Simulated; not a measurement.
A search over several starts for the lowest SCF solution of CH₃BCl₂⁺, that is BCl2Me with one electron fewer at the given spin, in a small basis.

```yaml
crystal:
  periodic: [false, false, false]
  atoms:
    - {symbol: B, position_ang: [0.396311, 0.697780, 0.016120]}
    - {symbol: Cl, position_ang: [2.162456, 0.731837, 0.016769]}
    - {symbol: Cl, position_ang: [-0.448424, 2.246599, -0.058339]}
    - {symbol: C, position_ang: [-0.384370, -0.656662, 0.033499]}
    - {symbol: H, position_ang: [-0.457803, -1.019037, -1.017587]}
    - {symbol: H, position_ang: [-1.419314, -0.554827, 0.412358]}
    - {symbol: H, position_ang: [0.151134, -1.445690, 0.597181]}
basis:
  gaussian: {orbitals: def2-SVP}
total_charge: 1
magnetization: {spin_polarized: true, initial_magnetization: 1}
hamiltonian: {xc: pbe0, dispersion: d4}
output: {orbitals: {seedname: orbitals}}
```

```sh
$ dft run in.yaml --threads 4 --pin off --events-out ev --progress --plain --max-ram 3916MiB
```

It prints (some lines left out):

```
Functional definition: PBE0
767 factors; integrals over basis functions are off by at most 1.5e-3 eV
mean field evaluation 1: about -26772.2596 eV, gradient 3.8e1 eV
mean field evaluation 2: about -26761.0158 eV, gradient 5.3e1 eV
mean field evaluation 4: about -26779.0798 eV, gradient 4.5e0 eV
mean field evaluation 8: about -26779.3660 eV, gradient 6.7e-1 eV
mean field evaluation 16: about -26779.3697 eV, gradient 5.9e-3 eV
mean field evaluation 32: about -26779.3697 eV, gradient 2.0e-5 eV
mean field -26779.36965459 eV, -984.1236830976 hartree, gradient 2.0e-5 eV, S^2 0.754425; 7 other end points of the search recorded, 0 dependent functions left out
reference -26779.36967505 eV, -984.1236838492 hartree; 24, 23 occupied and 55, 56 virtual orbitals, 767 factors
Total energy: -26779.48219501 eV, -984.1278188818 hartree
```

Run time 3.2 s (4 threads of Arm Neoverse V2 on a shared host).

Other converged states that the search met: 0.05 eV higher (⟨S²⟩ = 0.75).
